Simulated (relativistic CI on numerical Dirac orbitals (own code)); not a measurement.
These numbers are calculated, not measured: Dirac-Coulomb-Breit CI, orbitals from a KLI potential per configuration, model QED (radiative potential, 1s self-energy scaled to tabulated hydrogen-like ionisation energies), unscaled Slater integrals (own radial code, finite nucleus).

The strongest absorption lines from the ground level of an ion, among the configurations computed and to levels below about 440 eV (vacuum wavelength in Å, gf): 28.317 (0.00024), 28.353 (4.4), 28.510 (0.00027), 28.606 (0.013), 28.762 (0.047), 28.782 (0.0015), 28.925 (0.28), 29.235 (0.0002).

Problem. Which ion is it?
A. Lr⁴⁴⁺
B. Lr⁴⁸⁺
C. Lr⁴⁶⁺
D. Bh⁵⁰⁺

Solution. C. Lr⁴⁶⁺ has 57 electrons and the ground level 4s2.4p6.4d10.4f11 4I°_15/2; the strongest line goes to 4s2.4p6.4d9.4f12 4I_15/2. The pattern of lines fixes the number of electrons, and along that sequence the line energies rise steadily with the charge (about as its square where n changes within one kind of shell, about linearly where n is kept but much faster in heavy ions where fine structure, which grows about as Z⁴, sets the gap, and irregularly where shells cross), which fixes Z. Configurations outside the model, such as inner-shell arrays, can give stronger lines. At this charge energies of transitions that change n are usually good to better than 1 %, and those within a shell (Δn = 0) to a few per cent.

LS names give the leading component of a level, which can be under half, so a name can repeat, a term be missing and a line seem to break the LS rules.

Timing: the calculation behind this took 1.8 s (wall time) on one thread (processor not recorded).
